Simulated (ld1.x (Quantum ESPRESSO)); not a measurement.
## Building the RRKJ potential for astatine (At) (PBE, scalar-relativistic).

```json
{
 "Element": "At",
 "Generator": "ld1.x (Quantum ESPRESSO) 7.5",
 "Type": "norm-conserving RRKJ (Kleinman–Bylander form)",
 "Functional": "PBE",
 "Relativity": "scalar-relativistic",
 "Frozen core": "[Kr] 4d10 4f14",
 "Valence charge": "25",
 "Reference configuration": "5s2 5p6 5d10 6s1 6p6",
 "Partial waves": "5s (bound): rc 0.80 bohr; 5p (bound): rc 1.10 bohr; 5d (bound): rc 1.75 bohr",
 "Local potential": "all-electron potential smoothed inside 0.80 bohr (lloc = -1)",
 "Core correction": "none",
 "rho0": "0.005"
}
```

Occupied shells without a wave of their own: 6p, 6s. They enter only through the test configuration that unscreens the potential.

All-electron outer shells of the reference configuration (PBE, scalar-relativistic, ld1.x):

```
shell  level (eV)  outermost node (bohr)  outermost maximum (bohr)
   4d     -490.40                   0.18                      0.37
   4f     -196.21                      –                      0.33
   5s     -188.21                   0.43                      0.74
   5p     -118.49                   0.46                      0.82
   5d      -41.17                   0.49                      0.96
   6s      -20.31                   0.93                      1.70
   6p       -7.29                   1.07                      2.16
```

Q: Is a potential produced?

A: No. ld1.x (Quantum ESPRESSO) 7.5 stopped with "run_pseudo: Errors in PS-KS equation": the pseudo-atom solver did not find the valence states with the expected number of nodes, which is the usual sign of a ghost state. Before that it printed "Warning: n=2, l=0 expected 1 nodes, found 2".

Timing: the run behind this lasted 0.98 s of wall time on one thread (processor not recorded).
